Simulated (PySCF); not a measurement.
**Spin–spin coupling constants**

Cartesian coordinates in Å; atom numbers follow the order of the lines, from 1:
```xyz
15

Cu    0.0276   -0.0168   -2.7107
As   -0.0022   -0.0079   -0.3901
C     1.3309   -1.0995    0.5113
C     0.2722    1.7030    0.4913
C    -1.6285   -0.6143    0.4861
H     1.2182   -1.0342    1.6032
H     2.3342   -0.7549    0.2235
H     1.2188   -2.1449    0.1916
H     1.2389    2.1196    0.1763
H    -0.5206    2.3999    0.1852
H     0.2608    1.5886    1.5851
H    -2.4654    0.0272    0.1763
H    -1.8472   -1.6447    0.1730
H    -1.5215   -0.5766    1.5799
H     0.0511   -0.0205   -4.2380
```

Indirect spin–spin couplings were computed at PBE/pcJ-1 (pcSseg-1 on As, pcSseg-1 on Cu) (without the spin–dipole term) (PySCF 2.14) on a PBE0-D3(BJ)/def2-SVP structure, for the isolated molecule, without vibrational or relativistic corrections. Couplings are averaged over pairs made equivalent by symmetry, fast rotation or ring inversion, so a value needn't be that of the named pair in this geometry, while other rotamers aren't included; one pair stands for each set, and the list holds those of at least 1.5 Hz over up to four bonds.

Isotopes: ¹³C, ¹H.

| pair | bonds | J (Hz) |
| --- | --- | --- |
| C3, H6 | 1 | ? |
| H6, H7 | 2 | ? |
| C3, H9 | 3 | 3.5 |

Estimate the withheld couplings, with signs.

Answers


- ¹J(C3,H6) = 129.4 Hz (bond length 1.100 Å)
- ²J(H6,H7) = -11.2 Hz (mean over equivalent pairs that range from -12.7 to -10.4 Hz in this conformer)

Relativistic effects of the heavier atoms present are left out.

A run of the PySCF calculation behind this (15 atoms in its input) took 63 s of wall time on one thread of Arm Neoverse V1, with a peak memory of 1.4 GiB. The host was shared, so the time is rough.
